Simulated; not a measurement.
The astatine ion At2+, configuration [Hg] 6p3. All-electron calculation, Dirac Kohn-Sham, LDA (Slater exchange, Perdew-Wang correlation), spin-unpolarised, spherical densities, finite nucleus; open shells are shared between the two j in proportion to 2j + 1; Fermi nuclear charge, rms radius 5.5391 fm. Program: a radial shooting solver on a logarithmic mesh with Libxc functionals.

Unscreened Slater integrals over Kohn-Sham orbitals (hartree). Large and small components are both included.

| integral | value |
|---|---|
| F0(6p3/2,6p3/2) | 0.37173 |
| F2(6p3/2,6p3/2) | 0.20354 |
| F0(6p3/2,6p1/2) | 0.39056 |
| G2(6p3/2,6p1/2) | 0.20597 |
| F0(6p3/2,6s1/2) | 0.41200 |
| G1(6p3/2,6s1/2) | 0.24564 |
| F0(6p3/2,5d5/2) | 0.45594 |
| F2(6p3/2,5d5/2) | 0.14522 |
| G1(6p3/2,5d5/2) | 0.049176 |
| G3(6p3/2,5d5/2) | 0.044302 |
| F0(6p1/2,6p1/2) | 0.41401 |
| F0(6p1/2,6s1/2) | 0.44149 |
| G1(6p1/2,6s1/2) | 0.29847 |
| F0(6p1/2,5d5/2) | 0.50065 |
| G3(6p1/2,5d5/2) | 0.066192 |
| F0(6s1/2,6s1/2) | 0.47728 |
| F0(6s1/2,5d5/2) | 0.56175 |
| G2(6s1/2,5d5/2) | 0.11477 |
| F0(5d5/2,5d5/2) | 0.79399 |
| F2(5d5/2,5d5/2) | 0.41787 |
| F4(5d5/2,5d5/2) | 0.28114 |

Time and hardware: the run behind this took 0.35 s (wall time) on one thread (processor not recorded).
